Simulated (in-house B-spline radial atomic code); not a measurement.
Values are calculated unless marked as measured or tabulated.
**C6 from the polarisability at imaginary frequency: Fr+**

LDA exchange-only linear response of the closed shell [Xe] 4f14 5d10 6s2 6p6, from an all-electron radial atomic-structure program (B-spline basis); scalar-relativistic (spin-free one-electron X2C), finite nucleus, no spin-orbit coupling; shells from n = 4 respond.

The dispersion coefficient of two like species is C6 = (3/π) ∫ α(iu)² du from 0 to ∞.

```json
{"u (hartree)": "0", "α(iu) (bohr³)": "21.07"}
{"u (hartree)": "0.0849", "α(iu) (bohr³)": "20.63"}
{"u (hartree)": "0.198", "α(iu) (bohr³)": "18.91"}
{"u (hartree)": "0.339", "α(iu) (bohr³)": "15.96"}
{"u (hartree)": "0.566", "α(iu) (bohr³)": "11.56"}
{"u (hartree)": "0.849", "α(iu) (bohr³)": "7.878"}
{"u (hartree)": "1.27", "α(iu) (bohr³)": "4.944"}
{"u (hartree)": "1.98", "α(iu) (bohr³)": "2.81"}
{"u (hartree)": "2.83", "α(iu) (bohr³)": "1.744"}
{"u (hartree)": "4.24", "α(iu) (bohr³)": "0.9853"}
{"u (hartree)": "7.07", "α(iu) (bohr³)": "0.4529"}
{"u (hartree)": "14.1", "α(iu) (bohr³)": "0.1519"}
```

Fit one oscillator, α(iu) = α(0)/(1 + u²/ω²), through u = 0.339 and estimate C6.

From α(0)/α(iu) − 1 = 21.07/15.96 − 1 = 0.3202, ω = u/√0.3202 = 0.5991 hartree (16.3 eV). London's formula gives C6 = (3/4) α(0)² ω = 0.75 × 21.07² × 0.5991 = 199.5 hartree·bohr⁶, and the oscillator holds f = α(0) ω² = 7.56 electrons, of a sum of oscillator strengths of 65.6.

How does that compare with the full integral?

The program's quadrature over all excitations gives C6 = 218.8, so the single oscillator is off by -8.8 %. At the last point the fit gives α = 0.038 against 0.152: higher excitations, and deeper shells where there are any, keep the true curve higher at large u.

The run behind this took 7.4 s (wall time) on one thread of Arm Neoverse N1. The host was shared with other jobs, which can slow a run.
